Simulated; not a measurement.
Question: These are the eigenvalues of the occupied orbitals of an atom or ion with whole-number occupations (eV). All-electron calculation, Dirac Kohn-Sham, LB94 model potential, spin-unpolarised, spherical densities, finite nucleus; Fermi nuclear charge, rms radius of each element as measured or else 0.836 A^(1/3) + 0.57 fm. Program: a radial shooting solver on a logarithmic mesh with Libxc functionals.

| orbital | eigenvalue |
|---|---|
| 1s1/2 | -157722.6 |
| 2s1/2 | -31079.59 |
| 2p1/2 | -30190.95 |
| 2p3/2 | -22948.40 |
| 3s1/2 | -8252.367 |
| 3p1/2 | -7824.666 |
| 3p3/2 | -6105.052 |
| 3d3/2 | -5425.302 |
| 3d5/2 | -5105.806 |
| 4s1/2 | -2352.044 |
| 4p1/2 | -2148.504 |
| 4p3/2 | -1675.398 |
| 4d3/2 | -1352.369 |
| 4d5/2 | -1270.391 |
| 4f5/2 | -845.8205 |
| 4f7/2 | -822.4040 |
| 5s1/2 | -661.6529 |
| 5p1/2 | -574.7457 |
| 5p3/2 | -444.9548 |
| 5d3/2 | -316.6942 |
| 5d5/2 | -297.5288 |
| 6s1/2 | -202.6325 |
| 6p1/2 | -172.7068 |
| 5f5/2 | -150.7210 |
| 5f7/2 | -147.1302 |
| 6p3/2 | -145.1404 |

Which element is it, and in what charge state? The configuration may be excited. Open shells, if any, fill j = l - 1/2 first.

Answer: Z = 104, rutherfordium, charge +8: Rf8+ in [Rn] 5f10. The list shows which subshells hold electrons but not how many an open one holds; the 1s level, -5796.2 hartree, gives Z - s = 107.7 by -(Z - s)^2/2, which with screening and relativity narrows Z to a few neighbours, and the depths of the outer levels then fix element, charge and occupations together.

Run time: the calculation behind this took 0.25 s of wall time on one thread (processor not recorded).
